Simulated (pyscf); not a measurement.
This saddle point was located with ωB97X-D3(BJ)/def2-SVP in PySCF.

```
Bi
H 1 1.7929
H 1 1.8260 2 88.52
H 1 2.0477 2 84.43 3 71.84
Sb 4 1.7967 1 122.76 2 135.35
Cl 5 2.3766 4 92.24 1 39.90
Cl 5 2.4166 4 82.77 1 131.76
Cl 5 2.6747 4 74.73 1 -46.38
```
Charge 0, spin multiplicity 1.

Surface: singlet, charge 0. Lowest wavenumbers (cm⁻¹): 129i, 61, 71, 87, 135.

**Question.** Which two sides does it connect, and which bonds change?

**Answer.** BiH₃ (SMILES [BiH3]) + Cl–Sb(Cl)–Cl (SMILES [Cl][Sb]([Cl])[Cl]) ⇌ Cl–BiH₂ (SMILES [Cl][BiH2]) + Cl–SbH–Cl (SMILES [Cl][SbH][Cl]), a four-centre exchange read from left to right: Bi–H, Cl–Sb broken and Bi–Cl, H–Sb formed. At ωB97M-D3(BJ)/def2-TZVP it lies +22.7 kcal/mol from the left side and +18.7 kcal/mol from the right (each side as separated species at their lowest minima found). On the reactant side the descent ends in an adduct with a Bi–Sb, H–Sb contact, 12.8 kcal/mol over the separated species and 1.4 kcal/mol under the saddle at ωB97X-D3(BJ)/def2-TZVP. On the product side the descent ends in a bound adduct, 11.6 kcal/mol under the separated species and 22.5 kcal/mol under the saddle at ωB97X-D3(BJ)/def2-TZVP. What is counted as formed (H–Sb) is already present as a longer contact in the reactant adduct; forming that adduct is a step of its own. At ωB97X-D3(BJ)/def2-TZVP the barrier from the zero used here is 14.1 kcal/mol. One saddle was located; it need not be the lowest between these sides. Elements past Kr carry the def2 core potentials, without spin-orbit coupling.
